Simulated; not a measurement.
Values are calculated unless marked as measured or tabulated.
Cm2+, configuration [Xe] 4f14 5d10 5f8 6s1 6p6 6d1 (not the ground configuration).

Level of theory: scalar-relativistic Kohn-Sham, exchange-only LDA, spin-polarised, spherical densities, finite nucleus; open shells are filled with parallel spins first (spin-orbit coupling, left out, can overturn this in heavy ions); Fermi nuclear charge, rms radius 5.8153 fm (a radial shooting solver on a logarithmic mesh with Libxc functionals).

Energy parts (eV):
| part | energy |
|---|---|
| total | -848222.93 |
| kinetic | 1014859.62 |
| electron-nucleus | -2162322.74 |
| Hartree | 312421.03 |
| exchange | -13180.84 |

Orbitals (lengths in bohr, moments of r in powers of bohr; <r^-3> diverges for s and p1/2; r(max) is where P^2 peaks):
orbital,occ.,eigenvalue (eV),<r^-3>,<r^2>,r(max),<r>
1s up,1,-128619.2,-,0.0002320,0.007518,0.01281
1s down,1,-128619.1,-,0.0002320,0.007518,0.01281
2s up,1,-24463.62,-,0.003445,0.04522,0.05374
2s down,1,-24463.51,-,0.003445,0.04522,0.05374
2p up,3,-20031.94,57000,0.003150,0.03910,0.05066
2p down,3,-20031.84,57000,0.003150,0.03910,0.05066
3s up,1,-6272.097,-,0.02208,0.1283,0.1388
3s down,1,-6271.346,-,0.02208,0.1283,0.1388
3p up,3,-5053.967,14060,0.02406,0.1321,0.1439
3p down,3,-5053.188,14060,0.02406,0.1321,0.1439
3d up,5,-4060.878,1501,0.02010,0.1082,0.1312
3d down,5,-4060.234,1502,0.02010,0.1082,0.1312
4s up,1,-1647.602,-,0.1010,0.2850,0.2991
4s down,1,-1646.992,-,0.1010,0.2851,0.2991
4p up,3,-1250.146,3782,0.1192,0.3067,0.3240
4p down,3,-1249.563,3782,0.1191,0.3067,0.3240
4d up,5,-872.8847,371.3,0.1293,0.3093,0.3353
4d down,5,-872.2417,371.3,0.1292,0.3093,0.3353
4f up,7,-481.5564,84.50,0.1252,0.2660,0.3277
4f down,7,-480.7027,84.53,0.1250,0.2661,0.3275
5s up,1,-385.5697,-,0.4213,0.5854,0.6140
5s down,1,-382.9152,-,0.4193,0.5846,0.6125
5p up,3,-259.8969,941.0,0.5402,0.6529,0.6938
5p down,3,-256.5444,950.2,0.5365,0.6515,0.6914
5d up,5,-134.0463,76.26,0.7409,0.7332,0.8078
5d down,5,-129.9559,77.38,0.7342,0.7304,0.8040
5f up,7,-20.7236,8.406,1.830,0.9265,1.225
5f down,1,-16.1640,8.292,1.965,0.9200,1.257
6s up,1,-70.3344,-,2.015,1.233,1.343
6s down,0,-65.5287,-,2.050,1.235,1.354
6p up,3,-40.1734,152.3,3.120,1.480,1.666
6p down,3,-36.1828,143.4,3.252,1.496,1.699
6d up,1,-14.6298,6.008,7.651,2.121,2.581
6d down,0,-12.1892,5.028,8.617,2.211,2.731
7s up,0,-15.8876,-,12.00,2.963,3.283
7s down,0,-14.0148,-,12.88,3.035,3.396
7p up,0,-10.3553,20.97,20.13,3.844,4.249
7p down,0,-8.9284,18.08,22.94,4.030,4.526

The highest occupied level is 6d up at -14.630 eV. The configuration is held as typed, so some empty levels lie below it. Spin moment in Bohr magnetons: 8. The density falls to 0.001 e/bohr^3 at r = 3.92 bohr. The electron density at the nucleus is 9.604e+06 e/bohr^3 (large components only). Summed over all electrons, <r^2> = 59.38 bohr^2, which gives a Langevin (diamagnetic) susceptibility term of -47 x 10^-6 cm^3/mol.

The calculation behind this took 0.34 s (wall time) on one thread (processor not recorded).
